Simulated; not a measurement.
Nudged elastic band run: F3H3OSSi

input.yaml

```yaml
crystal:
  periodic: [false, false, false]
  atoms:
    - { symbol: Si, position_ang: [-0.191125, 0.159211, 0.03485] }
    - { symbol: O, position_ang: [-0.245736, 0.054044, 1.660971] }
    - { symbol: H, position_ang: [-0.787745, 0.701692, 2.128884] }
    - { symbol: F, position_ang: [1.265379, 0.507985, -0.509057] }
    - { symbol: F, position_ang: [-1.182244, 1.323239, -0.45234] }
    - { symbol: F, position_ang: [-0.683836, -1.202177, -0.644723] }
    - { symbol: S, position_ang: [1.737971, -2.682546, 1.188313] }
    - { symbol: H, position_ang: [0.629607, -3.161091, 0.580297] }
    - { symbol: H, position_ang: [1.005631, -2.056455, 2.137207] }
basis:
  gaussian: { orbitals: def2-SVP }
hamiltonian:
  xc: b3lyp
  dispersion: d4
neb:
  order_check: false
  images: 9
  f_tol: 0.05
  max_iterations: 60
  final_atoms:
    - { symbol: Si, position_ang: [0.47013279, -0.40233791, -0.41879875] }
    - { symbol: O, position_ang: [-0.42726323, -0.99896028, 2.40698183] }
    - { symbol: H, position_ang: [-1.30325641, -0.91186432, 2.00308059] }
    - { symbol: F, position_ang: [0.83802602, 0.05880654, -1.90999285] }
    - { symbol: F, position_ang: [0.80819056, 0.84189694, 0.55177491] }
    - { symbol: F, position_ang: [-1.1361962, -0.5452674, -0.35546178] }
    - { symbol: S, position_ang: [1.51214539, -2.15984776, 0.03216319] }
    - { symbol: H, position_ang: [0.93009362, -2.15439902, 1.26331819] }
    - { symbol: H, position_ang: [-0.14397055, -0.0841248, 2.55133668] }
  initial_path:
    images:
      - { positions_ang: [[-0.191125, 0.159211, 0.03485], [-0.245736, 0.054044, 1.660971], [-0.787745, 0.701692, 2.128884], [1.265379, 0.507985, -0.509057], [-1.182244, 1.323239, -0.45234], [-0.683836, -1.202177, -0.644723], [1.737971, -2.682546, 1.188313], [0.629607, -3.161091, 0.580297], [1.005631, -2.056455, 2.137207]] }
      - { positions_ang: [[-0.15704199, 0.1261223, 0.02770206], [-0.19563095, 0.04387331, 1.73456246], [-0.80927741, 0.50290131, 2.17885493], [1.30664256, 0.40981384, -0.51710434], [-1.10549631, 1.31371264, -0.4671954], [-0.69780378, -1.22549762, -0.61880563], [1.651642, -2.53201939, 1.10407832], [0.61167732, -3.14829105, 0.59723257], [0.94319057, -1.84671334, 2.08507703]] }
      - { positions_ang: [[-0.12295898, 0.09303359, 0.02055412], [-0.14552589, 0.03370263, 1.80815391], [-0.83080982, 0.30411062, 2.22882586], [1.34790611, 0.31164268, -0.52515169], [-1.02874861, 1.30418628, -0.48205079], [-0.71177157, -1.24881824, -0.59288826], [1.56531299, -2.38149279, 1.01984363], [0.59374764, -3.1354911, 0.61416814], [0.88075013, -1.63697168, 2.03294707]] }
      - { positions_ang: [[-0.08887597, 0.05994489, 0.01340619], [-0.09542084, 0.02353194, 1.88174537], [-0.85234224, 0.10531993, 2.27879679], [1.38916967, 0.21347153, -0.53319903], [-0.95200092, 1.29465992, -0.49690619], [-0.72573935, -1.27213886, -0.56697089], [1.47898399, -2.23096618, 0.93560895], [0.57581796, -3.12269115, 0.63110371], [0.8183097, -1.42723002, 1.9808171]] }
      - { positions_ang: [[-0.05479296, 0.02685618, 0.00625825], [-0.04531578, 0.01336125, 1.95533682], [-0.87387465, -0.09347076, 2.32876772], [1.43043323, 0.11530037, -0.54124637], [-0.87525323, 1.28513356, -0.51176159], [-0.73970714, -1.29545948, -0.54105352], [1.39265498, -2.08043957, 0.85137427], [0.55788828, -3.10989119, 0.64803928], [0.75586926, -1.21748836, 1.92868714]] }
      - { positions_ang: [[-0.02070995, -0.00623252, -0.00088969], [0.00478927, 0.00319057, 2.02892828], [-0.89540706, -0.29226145, 2.37873865], [1.47169679, 0.01712921, -0.54929371], [-0.79850553, 1.2756072, -0.52661698], [-0.75367492, -1.3187801, -0.51513615], [1.30632598, -1.92991297, 0.76713959], [0.5399586, -3.09709124, 0.66497486], [0.69342883, -1.0077467, 1.87655717]] }
      - { positions_ang: [[0.0774586, -0.0854536, -0.0844715], [-0.08162123, -0.1972396, 2.10453899], [-0.97697693, -0.41618202, 2.30360704], [1.34496263, 0.02546468, -0.82143354], [-0.47716631, 1.18886515, -0.31093861], [-0.83017917, -1.16407756, -0.48320128], [1.34748986, -1.97589993, 0.62014431], [0.6179856, -2.9085528, 0.78464352], [0.52594895, -0.82302232, 2.01151307]] }
      - { positions_ang: [[0.17562715, -0.16467467, -0.16805332], [-0.16803173, -0.39766977, 2.1801497], [-1.0585468, -0.5401026, 2.22847543], [1.21822848, 0.03380014, -1.09357337], [-0.1558271, 1.1021231, -0.09526023], [-0.90668343, -1.00937502, -0.4512664], [1.38865375, -2.02188688, 0.47314903], [0.69601261, -2.72001435, 0.90431219], [0.35846908, -0.63829794, 2.14646897]] }
      - { positions_ang: [[0.27379569, -0.24389575, -0.25163513], [-0.25444223, -0.59809994, 2.25576041], [-1.14011667, -0.66402317, 2.15334381], [1.09149433, 0.04213561, -1.3657132], [0.16551212, 1.01538105, 0.12041815], [-0.98318769, -0.85467248, -0.41933153], [1.42981763, -2.06787384, 0.32615375], [0.77403961, -2.53147591, 1.02398086], [0.1909892, -0.45357356, 2.28142488]] }
      - { positions_ang: [[0.37196424, -0.32311683, -0.33521694], [-0.34085273, -0.79853011, 2.33137112], [-1.22168654, -0.78794374, 2.0782122], [0.96476017, 0.05047108, -1.63785302], [0.48685134, 0.92863899, 0.33609653], [-1.05969194, -0.69996994, -0.38739665], [1.47098151, -2.1138608, 0.17915847], [0.85206662, -2.34293746, 1.14364953], [0.02350933, -0.26884918, 2.41638078]] }
      - { positions_ang: [[0.47013279, -0.40233791, -0.41879875], [-0.42726323, -0.99896028, 2.40698183], [-1.30325641, -0.91186432, 2.00308059], [0.83802602, 0.05880654, -1.90999285], [0.80819056, 0.84189694, 0.55177491], [-1.1361962, -0.5452674, -0.35546178], [1.51214539, -2.15984776, 0.03216319], [0.93009362, -2.15439902, 1.26331819], [-0.14397055, -0.0841248, 2.55133668]] }
```

Run as:

```bash
$ dft run input.yaml --threads 2 --pin off --max-ram 3072MiB --backend cpu --events-out ev --progress --plain --runs-dir out
```

Output, in part (warnings, iteration lines):

```
NEB end point (image 0): max|allowed force component| = 1.954e-2 eV/Å (the criterion of neb.relax_end_points is 1.000e-2)
NEB end point (image 10): max|allowed force component| = 2.830e-2 eV/Å (the criterion of neb.relax_end_points is 1.000e-2)
NEB iter   1: max|band force component| = 2.094e2 eV/Å  barrier→ = 36.6653 eV  barrier← = 36.4050 eV  Δτ_max = 0.2000 Å  (277 SCF iters)
NEB iter   2: max|band force component| = 6.115e1 eV/Å  barrier→ = 11.8667 eV  barrier← = 11.6064 eV  Δτ_max = 0.2000 Å  (256 SCF iters)
NEB iter   3: max|band force component| = 3.327e1 eV/Å  barrier→ = 5.5840 eV  barrier← = 5.3237 eV  Δτ_max = 0.2000 Å  (260 SCF iters)
NEB iter   4: max|band force component| = 1.043e1 eV/Å  barrier→ = 1.7792 eV  barrier← = 1.5189 eV  Δτ_max = 0.2000 Å  (268 SCF iters)
NEB iter   5: max|band force component| = 4.734e0 eV/Å  barrier→ = 1.7301 eV  barrier← = 1.4698 eV  Δτ_max = 0.1937 Å  (263 SCF iters)
NEB iter   6: max|band force component| = 4.682e0 eV/Å  barrier→ = 1.5434 eV  barrier← = 1.2831 eV  Δτ_max = 0.0958 Å  (254 SCF iters)
NEB iter   7: max|band force component| = 4.080e0 eV/Å  barrier→ = 1.3765 eV  barrier← = 1.1162 eV  Δτ_max = 0.0989 Å  (255 SCF iters)
NEB iter   8: max|band force component| = 2.149e0 eV/Å  barrier→ = 1.3074 eV  barrier← = 1.0471 eV  Δτ_max = 0.0971 Å  (254 SCF iters)
NEB iter   9: max|band force component| = 7.875e-1 eV/Å  barrier→ = 1.2511 eV  barrier← = 0.9908 eV  Δτ_max = 0.1951 Å  (256 SCF iters)
NEB iter  10: max|band force component| = 5.085e-1 eV/Å  barrier→ = 1.2661 eV  barrier← = 1.0057 eV  Δτ_max = 0.1933 Å  (255 SCF iters)
NEB iter  11: max|band force component| = 5.841e-1 eV/Å  barrier→ = 1.3389 eV  barrier← = 1.0786 eV  Δτ_max = 0.0970 Å  (255 SCF iters)
NEB iter  12: max|band force component| = 5.740e-1 eV/Å  barrier→ = 1.4091 eV  barrier← = 1.1487 eV  Δτ_max = 0.0974 Å  (255 SCF iters)
NEB iter  13: max|band force component| = 5.019e-1 eV/Å  barrier→ = 1.4457 eV  barrier← = 1.1854 eV  CI = image 4  Δτ_max = 0.0969 Å  (254 SCF iters)
NEB iter  14: max|band force component| = 3.883e-1 eV/Å  barrier→ = 1.4799 eV  barrier← = 1.2196 eV  CI = image 4  Δτ_max = 0.0967 Å  (254 SCF iters)
NEB iter  15: max|band force component| = 3.943e-1 eV/Å  barrier→ = 1.5069 eV  barrier← = 1.2465 eV  CI = image 4  Δτ_max = 0.0969 Å  (254 SCF iters)
NEB iter  16: max|band force component| = 4.175e-1 eV/Å  barrier→ = 1.5036 eV  barrier← = 1.2433 eV  CI = image 4  Δτ_max = 0.0485 Å  (255 SCF iters)
NEB iter  17: max|band force component| = 3.155e-1 eV/Å  barrier→ = 1.4972 eV  barrier← = 1.2369 eV  CI = image 4  Δτ_max = 0.0482 Å  (252 SCF iters)
NEB iter  18: max|band force component| = 1.834e-1 eV/Å  barrier→ = 1.4949 eV  barrier← = 1.2346 eV  CI = image 4  Δτ_max = 0.0481 Å  (250 SCF iters)
NEB iter  19: max|band force component| = 1.566e-1 eV/Å  barrier→ = 1.4935 eV  barrier← = 1.2332 eV  CI = image 4  Δτ_max = 0.0480 Å  (249 SCF iters)
NEB iter  20: max|band force component| = 9.603e-2 eV/Å  barrier→ = 1.4921 eV  barrier← = 1.2318 eV  CI = image 4  Δτ_max = 0.0482 Å  (246 SCF iters)
NEB iter  21: max|band force component| = 1.734e-1 eV/Å  barrier→ = 1.4904 eV  barrier← = 1.2301 eV  CI = image 4  Δτ_max = 0.0241 Å  (247 SCF iters)
NEB iter  22: max|band force component| = 1.051e-1 eV/Å  barrier→ = 1.4891 eV  barrier← = 1.2288 eV  CI = image 4  Δτ_max = 0.0486 Å  (247 SCF iters)
NEB iter  23: max|band force component| = 1.334e-1 eV/Å  barrier→ = 1.4861 eV  barrier← = 1.2257 eV  CI = image 4  Δτ_max = 0.0241 Å  (243 SCF iters)
NEB iter  24: max|band force component| = 1.058e-1 eV/Å  barrier→ = 1.4834 eV  barrier← = 1.2231 eV  CI = image 4  Δτ_max = 0.0241 Å  (238 SCF iters)
NEB iter  25: max|band force component| = 9.646e-2 eV/Å  barrier→ = 1.4805 eV  barrier← = 1.2202 eV  CI = image 4  Δτ_max = 0.0241 Å  (237 SCF iters)
NEB iter  26: max|band force component| = 1.007e-1 eV/Å  barrier→ = 1.4774 eV  barrier← = 1.2170 eV  CI = image 4  Δτ_max = 0.0241 Å  (239 SCF iters)
NEB iter  27: max|band force component| = 1.255e-1 eV/Å  barrier→ = 1.4739 eV  barrier← = 1.2135 eV  CI = image 4  Δτ_max = 0.0241 Å  (240 SCF iters)
NEB iter  28: max|band force component| = 1.565e-1 eV/Å  barrier→ = 1.4701 eV  barrier← = 1.2098 eV  CI = image 4  Δτ_max = 0.0482 Å  (239 SCF iters)
NEB iter  29: max|band force component| = 1.929e-1 eV/Å  barrier→ = 1.4616 eV  barrier← = 1.2013 eV  CI = image 4  Δτ_max = 0.0482 Å  (239 SCF iters)
NEB iter  30: max|band force component| = 2.069e-1 eV/Å  barrier→ = 1.4521 eV  barrier← = 1.1918 eV  CI = image 4  Δτ_max = 0.0965 Å  (244 SCF iters)
NEB iter  31: max|band force component| = 1.775e-1 eV/Å  barrier→ = 1.4378 eV  barrier← = 1.1774 eV  CI = image 4  Δτ_max = 0.0967 Å  (249 SCF iters)
NEB iter  32: max|band force component| = 2.503e-1 eV/Å  barrier→ = 1.4251 eV  barrier← = 1.1648 eV  CI = image 4  Δτ_max = 0.0964 Å  (254 SCF iters)
NEB iter  33: max|band force component| = 2.213e-1 eV/Å  barrier→ = 1.4080 eV  barrier← = 1.1477 eV  CI = image 4  Δτ_max = 0.0966 Å  (235 SCF iters)
NEB iter  34: max|band force component| = 2.121e-1 eV/Å  barrier→ = 1.3928 eV  barrier← = 1.1324 eV  CI = image 4  Δτ_max = 0.0976 Å  (239 SCF iters)
NEB iter  35: max|band force component| = 2.279e-1 eV/Å  barrier→ = 1.3795 eV  barrier← = 1.1192 eV  CI = image 4  Δτ_max = 0.0486 Å  (245 SCF iters)
NEB iter  36: max|band force component| = 2.401e-1 eV/Å  barrier→ = 1.3656 eV  barrier← = 1.1052 eV  CI = image 4  Δτ_max = 0.0242 Å  (249 SCF iters)
NEB iter  37: max|band force component| = 1.943e-1 eV/Å  barrier→ = 1.3583 eV  barrier← = 1.0980 eV  CI = image 4  Δτ_max = 0.0241 Å  (246 SCF iters)
NEB iter  38: max|band force component| = 1.624e-1 eV/Å  barrier→ = 1.3512 eV  barrier← = 1.0909 eV  CI = image 4  Δτ_max = 0.0241 Å  (241 SCF iters)
NEB iter  39: max|band force component| = 1.598e-1 eV/Å  barrier→ = 1.3441 eV  barrier← = 1.0838 eV  CI = image 4  Δτ_max = 0.0241 Å  (248 SCF iters)
NEB iter  40: max|band force component| = 1.592e-1 eV/Å  barrier→ = 1.3370 eV  barrier← = 1.0767 eV  CI = image 4  Δτ_max = 0.0241 Å  (244 SCF iters)
NEB iter  41: max|band force component| = 1.491e-1 eV/Å  barrier→ = 1.3299 eV  barrier← = 1.0695 eV  CI = image 4  Δτ_max = 0.0484 Å  (249 SCF iters)
NEB iter  42: max|band force component| = 1.866e-1 eV/Å  barrier→ = 1.3175 eV  barrier← = 1.0572 eV  CI = image 4  Δτ_max = 0.0483 Å  (250 SCF iters)
NEB iter  43: max|band force component| = 1.458e-1 eV/Å  barrier→ = 1.3048 eV  barrier← = 1.0445 eV  CI = image 4  Δτ_max = 0.0483 Å  (233 SCF iters)
NEB iter  44: max|band force component| = 2.209e-1 eV/Å  barrier→ = 1.2944 eV  barrier← = 1.0341 eV  CI = image 4  Δτ_max = 0.0483 Å  (237 SCF iters)
NEB iter  45: max|band force component| = 2.705e-1 eV/Å  barrier→ = 1.2831 eV  barrier← = 1.0228 eV  CI = image 4  Δτ_max = 0.0483 Å  (235 SCF iters)
NEB iter  46: max|band force component| = 3.054e-1 eV/Å  barrier→ = 1.2747 eV  barrier← = 1.0144 eV  CI = image 4  Δτ_max = 0.0481 Å  (234 SCF iters)
NEB iter  47: max|band force component| = 2.977e-1 eV/Å  barrier→ = 1.2694 eV  barrier← = 1.0091 eV  CI = image 4  Δτ_max = 0.0484 Å  (237 SCF iters)
NEB iter  48: max|band force component| = 2.910e-1 eV/Å  barrier→ = 1.2656 eV  barrier← = 1.0052 eV  CI = image 4  Δτ_max = 0.0961 Å  (237 SCF iters)
NEB iter  49: max|band force component| = 2.794e-1 eV/Å  barrier→ = 1.2630 eV  barrier← = 1.0026 eV  CI = image 4  Δτ_max = 0.0969 Å  (241 SCF iters)
NEB iter  50: max|band force component| = 2.226e-1 eV/Å  barrier→ = 1.2633 eV  barrier← = 1.0030 eV  CI = image 4  Δτ_max = 0.0975 Å  (243 SCF iters)
NEB iter  51: max|band force component| = 2.228e-1 eV/Å  barrier→ = 1.2653 eV  barrier← = 1.0050 eV  CI = image 4  Δτ_max = 0.0484 Å  (241 SCF iters)
NEB iter  52: max|band force component| = 2.239e-1 eV/Å  barrier→ = 1.2610 eV  barrier← = 1.0006 eV  CI = image 4  Δτ_max = 0.0241 Å  (234 SCF iters)
NEB iter  53: max|band force component| = 2.225e-1 eV/Å  barrier→ = 1.2608 eV  barrier← = 1.0005 eV  CI = image 4  Δτ_max = 0.0483 Å  (217 SCF iters)
NEB iter  54: max|band force component| = 2.894e-1 eV/Å  barrier→ = 1.2606 eV  barrier← = 1.0003 eV  CI = image 4  Δτ_max = 0.0958 Å  (220 SCF iters)
NEB iter  55: max|band force component| = 2.870e-1 eV/Å  barrier→ = 1.2603 eV  barrier← = 1.0000 eV  CI = image 4  Δτ_max = 0.0966 Å  (220 SCF iters)
NEB iter  56: max|band force component| = 2.265e-1 eV/Å  barrier→ = 1.2601 eV  barrier← = 0.9998 eV  CI = image 4  Δτ_max = 0.0970 Å  (233 SCF iters)
NEB iter  57: max|band force component| = 2.757e-1 eV/Å  barrier→ = 1.2601 eV  barrier← = 0.9998 eV  CI = image 4  Δτ_max = 0.0983 Å  (233 SCF iters)
NEB iter  58: max|band force component| = 4.023e-1 eV/Å  barrier→ = 1.2600 eV  barrier← = 0.9996 eV  CI = image 4  Δτ_max = 0.0959 Å  (233 SCF iters)
NEB iter  59: max|band force component| = 4.835e-1 eV/Å  barrier→ = 1.2599 eV  barrier← = 0.9996 eV  CI = image 4  Δτ_max = 0.1925 Å  (240 SCF iters)
NEB iter  60: max|band force component| = 6.980e-1 eV/Å  barrier→ = 1.2598 eV  barrier← = 0.9994 eV  CI = image 4  Δτ_max = 0.0959 Å  (241 SCF iters)
Error: NEB band did not converge after 60 iterations: max|band force component| = 6.98e-1 eV/Å (threshold 5.0e-2); raise `neb.max_iterations` in a new run, which can start from the last band evaluated (`neb.initial_path`, with `crystal.atoms` and `neb.final_atoms` set to its first and last images), …
```

The run ended unconverged. The band didn't meet its force threshold, so its energies are provisional: the largest band force was still 0.70 eV/Å, and over the last iterations the top stayed at 1.26 eV. The orbitals stay closed-shell, which can raise the energy where a bond breaks towards radicals; this wasn't checked here.

Final band (atoms are numbered from 1 in the order of the input):

```json
{"image": "0", "path coordinate (Å)": "0.00", "energy (kcal/mol)": "0.0", "Si1–O2 (Å)": "1.63", "S7–H9 (Å)": "1.35", "Si1–S7 (Å)": "3.62"}
{"image": "1", "path coordinate (Å)": "0.45", "energy (kcal/mol)": "0.6", "Si1–O2 (Å)": "1.64", "S7–H9 (Å)": "1.35", "Si1–S7 (Å)": "3.40"}
{"image": "2", "path coordinate (Å)": "0.90", "energy (kcal/mol)": "5.2", "Si1–O2 (Å)": "1.65", "S7–H9 (Å)": "1.36", "Si1–S7 (Å)": "3.00"}
{"image": "3", "path coordinate (Å)": "1.35", "energy (kcal/mol)": "17.1", "Si1–O2 (Å)": "1.70", "S7–H9 (Å)": "1.42", "Si1–S7 (Å)": "2.62"}
{"image": "4", "path coordinate (Å)": "1.80", "energy (kcal/mol)": "29.1", "Si1–O2 (Å)": "1.78", "S7–H9 (Å)": "1.74", "Si1–S7 (Å)": "2.42"}
{"image": "5", "path coordinate (Å)": "3.08", "energy (kcal/mol)": "20.1", "Si1–O2 (Å)": "2.24", "S7–H9 (Å)": "2.43", "Si1–S7 (Å)": "2.19"}
{"image": "6", "path coordinate (Å)": "4.36", "energy (kcal/mol)": "10.8", "Si1–O2 (Å)": "2.92", "S7–H9 (Å)": "3.00", "Si1–S7 (Å)": "2.12"}
{"image": "7", "path coordinate (Å)": "5.63", "energy (kcal/mol)": "17.7", "Si1–O2 (Å)": "2.61", "S7–H9 (Å)": "2.84", "Si1–S7 (Å)": "2.12"}
{"image": "8", "path coordinate (Å)": "6.68", "energy (kcal/mol)": "11.2", "Si1–O2 (Å)": "2.80", "S7–H9 (Å)": "3.04", "Si1–S7 (Å)": "2.12"}
{"image": "9", "path coordinate (Å)": "7.73", "energy (kcal/mol)": "8.2", "Si1–O2 (Å)": "2.88", "S7–H9 (Å)": "3.38", "Si1–S7 (Å)": "2.10"}
{"image": "10", "path coordinate (Å)": "8.79", "energy (kcal/mol)": "6.0", "Si1–O2 (Å)": "3.02", "S7–H9 (Å)": "3.66", "Si1–S7 (Å)": "2.09"}
```

The run took 24 min on 2 threads of Arm Neoverse V1, on a shared host, peak memory 0.25 GiB.
